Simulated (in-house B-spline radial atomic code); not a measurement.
Inner levels of neptunium as electrons are removed. A shift is the extra binding of the orbital against the neutral atom ([Rn] 5f4 6d1 7s2). Computed with a B-spline radial code for spherical atoms: non-relativistic Hartree-Fock, average of the configuration, point nuclei.

This level leaves out relativity, spin-orbit splitting included, which matters for heavy ions.

```csv
ion,configuration,shift of 3p (eV),shift of 4s (eV),shift of 3d (eV),radius of 3p (bohr),radius of 4s (bohr),radius of 3d (bohr),Σ<r²> (bohr²)
Np12+,[Xe] 4f14 5d10 6s2 6p1,193.43,191.18,193.49,0.16038,0.3585,0.13906,24.727
Np13+,[Xe] 4f14 5d10 6s2,213.07,210.5,213.2,0.16038,0.35846,0.13906,22.064
Np14+,[Xe] 4f14 5d10 6s1,233.97,230.88,234.16,0.16038,0.35847,0.13905,19.742
Np15+,[Xe] 4f14 5d10,255.36,251.71,255.62,0.16037,0.35847,0.13905,17.526
Np16+,[Xe] 4f14 5d9,288.07,283.26,288.47,0.16036,0.35832,0.13904,16.551
Np17+,[Xe] 4f14 5d8,321.51,315.44,322.05,0.16034,0.35816,0.13903,15.616
Np18+,[Xe] 4f14 5d7,?,?,?,?,?,?,?
Np19+,[Xe] 4f14 5d6,?,?,?,?,?,?,?
Np20+,[Xe] 4f14 5d5,426.11,415.62,427.14,0.16029,0.35759,0.13899,13.022
Np21+,[Xe] 4f14 5d4,?,?,?,?,?,?,?
Np22+,[Xe] 4f14 5d3,499.3,485.34,500.72,0.16025,0.35714,0.13896,11.446
Np23+,[Xe] 4f14 5d2,536.91,521.06,538.55,0.16023,0.35691,0.13894,10.699
```

Q: Fill in the row of Np18+.

A: shift of 3p (eV): 355.68; shift of 4s (eV): 348.23; shift of 3d (eV): 356.36; radius of 3p (bohr): 0.16033; radius of 4s (bohr): 0.35798; radius of 3d (bohr): 0.13902; Σ<r²> (bohr²): 14.718.

Q: Fill in the row of Np19+.

A: shift of 3p (eV): 390.54; shift of 4s (eV): 381.63; shift of 3d (eV): 391.39; radius of 3p (bohr): 0.16031; radius of 4s (bohr): 0.35779; radius of 3d (bohr): 0.139; Σ<r²> (bohr²): 13.854.

Q: Fill in the row of Np21+.

A: shift of 3p (eV): 462.36; shift of 4s (eV): 450.19; shift of 3d (eV): 463.58; radius of 3p (bohr): 0.16027; radius of 4s (bohr): 0.35737; radius of 3d (bohr): 0.13898; Σ<r²> (bohr²): 12.22.

Cost: 13 timed runs behind this took 0.07 to 0.26 s of wall time each (median 0.12 s), on one thread (processor not recorded).
